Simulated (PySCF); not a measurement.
## How methods differ on the ionisation energy of Pa⁶¹⁺

Pa⁶¹⁺ [Ar] 3d10 4s2 (1S) → Pa⁶²⁺ [Ar] 3d10 4s1 (2S), as a difference of total energies. Calculation: PySCF 2.14, in an even-tempered Gaussian basis (18 s from 9.8 bohr⁻², ratio 2.5; 14 p from 13 bohr⁻², ratio 2.5; 7 d from 23 bohr⁻², ratio 2.5; 4 f from 56 bohr⁻², ratio 2.7; 4 g from 84 bohr⁻², ratio 2.7); the spin-free X2C one-electron Hamiltonian (Gaussian nucleus). Correlated levels: outer shells: [Ne] frozen; virtual orbitals above 40 to 60 times the deepest correlated orbital energy dropped. The calculations carry no spin-orbit coupling.

```
                method  ionisation energy (eV)
                   UHF                  4363.3
                   LDA                  4373.7
                   PBE                  4375.3
                  PBE0                  4372.5
                r2SCAN                  4367.1
               r2SCANh                  4366.9
                 TPSSh                  4371.3
    MP2 (outer shells)                  4366.3
SCS-MP2 (outer shells)                  4366.2
```

How much does correlation contribute at MP2 (outer shells)?

4366.3 − (4363.3) = 3.0 eV, measured against UHF.

Breit and QED terms and the two-electron picture change are absent.

For comparison: 4370 ± 12 eV (theoretical estimate listed by NIST; NIST Atomic Spectra Database, ionization energies).
